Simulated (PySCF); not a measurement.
Computed vibrations of Pm(CN)3

Pm(CN)3 (singlet in the valence; each metal's 4f electrons, 4 of them, lie in its core potential, out of spins and levels). PySCF 2.14.0, RKS PBE, Pm lcecp-1-SVP with ECP50, C def2-SVP, N def2-SVP; non-relativistic Hamiltonian with scalar-relativistic core potentials where named; density fitting; no spin-orbit coupling. Central differences of gradients.

```xyz
7

Pm    0.0000    0.0000    0.2266
C     2.3372    0.0000   -0.3285
N     3.5057    0.0000   -0.5000
C    -1.1686    2.0241   -0.3285
N    -1.7528    3.0361   -0.5000
C    -1.1686   -2.0241   -0.3285
N    -1.7529   -3.0360   -0.5000
```

Run from Python with OMP_NUM_THREADS=2. Where DIIS fails, smearing, a level shift and second-order steps follow.
It took 71 s on 2 threads of Arm Neoverse V1 (shared host).

Problem. What are the harmonic wavenumbers and infrared intensities?

Solution. Modes are labelled in C3v; negative numbers are unstable modes, those under 60 cm⁻¹ near the noise; a finer grid moves soft modes by up to 10 cm⁻¹.
| cm⁻¹ | km/mol | symmetry |
| --- | --- | --- |
| 35 | 30.5 | a1 |
| 44 | 7.3 | e |
| 44 | 7.3 | e |
| 121 | 2.0 | e |
| 121 | 2.0 | e |
| 135 | 0.0 | a2 |
| 135 | 10.0 | a1 |
| 207 | 0.1 | e |
| 207 | 0.1 | e |
| 342 | 10.6 | a1 |
| 358 | 123.0 | e |
| 358 | 123.0 | e |
| 2164 | 151.3 | e |
| 2164 | 151.3 | e |
| 2168 | 7.9 | a1 |

Problem. Is this a minimum?

Solution. Yes, within the noise of the softest modes. Ideal gas at 298.15 K and 1 bar: S = 452.8 J/(mol K), Cp = 125.4 J/(mol K), H − H(0 K) = 29.5 kJ/mol (rigid rotor, harmonic modes, spin degeneracy alone, that of the 4f electrons in the core included; the modes under 60 cm⁻¹ make these uncertain).

An lcecp potential fixes the number of 4f electrons, so in runs with it no electron can move into or out of that shell.
